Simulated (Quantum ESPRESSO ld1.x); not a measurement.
Results of a calculation; reference values are marked as such.
Cm VIII, 89 electrons, occupied as [Hg] 5f5 6p4. Code: ld1.x of Quantum ESPRESSO 7.5. Model: scalar-relativistic Kohn-Sham, LDA (Slater exchange, Perdew-Zunger correlation), spin-polarised, spherical densities, point nucleus; open shells are filled with parallel spins first.

Radial electron density D(r) = 4 pi r^2 rho(r):

r (bohr),D(r) (e/bohr),spin D(r)
0.001467,44.18,-0.000159
0.001708,52.32,-0.000160
0.001973,60.97,-0.000143
0.002297,71.02,-0.0000940
0.002652,81.29,0.00000160
0.003088,92.64,0.000186
0.003566,103.5,0.000482
0.004151,114.6,0.000994
0.004794,124.2,0.00176
0.005581,132.4,0.00301
0.006446,137.9,0.00478
0.007504,140.6,0.00752
0.008666,140.0,0.0112
0.01009,136.4,0.0167
0.01165,131.2,0.0235
0.01356,125.7,0.0327
0.01566,122.8,0.0430
0.01824,124.7,0.0548
0.02106,132.8,0.0653
0.02452,147.8,0.0729
0.02832,165.4,0.0736
0.03296,182.2,0.0645
0.03807,190.7,0.0460
0.04432,188.0,0.0207
0.05118,175.6,0.00273
0.05959,159.6,0.00864
0.06881,151.6,0.0555
0.08011,157.1,0.157
0.09252,172.3,0.297
0.1077,184.8,0.471
0.1244,179.9,0.658
0.1448,155.4,0.904
0.1672,128.6,1.21
0.1947,116.1,1.56
0.2248,123.6,1.73
0.2618,135.3,1.50
0.3023,130.5,0.880
0.3519,104.6,0.186
0.4064,74.38,0.0630
0.4731,53.27,0.844
0.5464,46.41,2.23
0.6361,44.20,3.77
0.7347,39.31,4.89
0.8553,30.69,5.65
0.9877,22.60,6.03
1.15,16.25,5.93
1.328,11.83,5.17
1.546,7.817,3.76
1.785,4.531,2.27
2.079,2.034,1.04
2.4,0.7353,0.376
2.795,0.1830,0.0928
3.227,0.03475,0.0174
3.757,0.003980,0.00194
4.339,0.0003265,0.000155

D(r) has 4 maxima, at r = 0.00781, 0.0396, 0.112, 0.272 bohr, and minima at 0.0162, 0.0705, 0.196 bohr, inside which lie 1.83, 10.82, 30.23 electrons.

Cost: the run behind this took 2.3 s of wall time on one thread (processor not recorded).
